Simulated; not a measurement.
Fm20+, 80 electrons, occupied as [Hg]. All-electron calculation, scalar-relativistic Kohn-Sham, PBE, spin-polarised, spherical densities, point nucleus. Program: a radial shooting solver on a logarithmic mesh with Libxc functionals.

Normalised radial functions P(r) = r R(r), r in bohr:

```
   r/bohr * 5p (the largest magnitude, 1.52, reaches the edge; | marks zero)
 0.001535                             *
 0.001773                             *
 0.002031                             *
 0.002346                             |*
 0.002688                             |*
 0.003104                             |*
 0.003585                             |*
 0.004107                             |*
 0.004743                             | *
 0.005434                             | *
 0.006275                             | *
  0.00719                             |  *
 0.008303                             |  *
 0.009513                             |   *
  0.01099                             |    *
  0.01259                             |    *
  0.01454                             |     *
  0.01665                             |      *
  0.01923                             |       *
  0.02221                             |       *
  0.02545                             |       *
  0.02939                             |       *
  0.03367                             |       *
  0.03889                             |     *
  0.04455                             |   *
  0.05145                             |*
  0.05895                           * |
  0.06808                       *     |
  0.07799                    *        |
  0.09007                  *          |
    0.104                  *          |
   0.1192                    *        |
   0.1376                         *   |
   0.1577                             | *
   0.1821                             |        *
   0.2086                             |             *
    0.241                             |               *
   0.2761                             |             *
   0.3188                             |      *
   0.3653                           * |
   0.4218                *            |
   0.4833       *                     |
   0.5582  *                          |
   0.6446  *                          |
   0.7385      *                      |
   0.8529            *                |
   0.9771                  *          |
    1.128                       *     |
    1.293                          *  |
    1.493                            *|
    1.711                             *
    1.976                             *
    2.263                             *
    2.614                             *
    2.995                             *
    3.459                             *
```

5p: eigenvalue -711.79 eV, 3 radial nodes at r = 0.0533, 0.152, 0.355 bohr, <r> = 0.622 bohr, 90 % of the charge inside 0.875 bohr.

Run time: the run behind this took 0.33 s (wall time) on one thread (processor not recorded).
